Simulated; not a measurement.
The numbers below are computed, except where a source is named.
All-electron atom: the curium ion Cm40+ in [Kr] 4d10 4f10. Code: a radial shooting solver on a logarithmic mesh with Libxc functionals. Model: non-relativistic Kohn-Sham, TPSS, spin-polarised, spherical densities, point nucleus; open shells are filled with parallel spins first (spin-orbit coupling, left out, can overturn this in heavy ions); meta-GGA in the generalised Kohn-Sham scheme; relativity is left out, which matters for an element this heavy.

Normalised radial functions P(r) = r R(r), r in bohr:

r	4d up
0.0008425	0.0000
0.00108	0.0000
0.001373	0.0001
0.001745	0.0002
0.002218	0.0003
0.00282	0.0006
0.003613	0.0013
0.004593	0.0026
0.005839	0.0052
0.007423	0.0101
0.009437	0.0194
0.012	0.0368
0.01537	0.0696
0.01954	0.1253
0.02484	0.2180
0.03158	0.3625
0.04015	0.5688
0.05145	0.8364
0.06541	1.0949
0.08315	1.2396
0.1057	1.1094
0.1344	0.5718
0.1722	-0.3750
0.2189	-1.3644
0.2783	-1.9633
0.3538	-1.8851
0.4497	-1.2816
0.5763	-0.5814
0.7326	-0.1728
0.9314	-0.0296

4d up: eigenvalue -2214.7 eV, 1 radial node at r = 0.157 bohr, <r> = 0.322 bohr, 90 % of the charge inside 0.471 bohr.

Run time: the calculation behind this took 0.14 s (wall time) on one thread (processor not recorded).
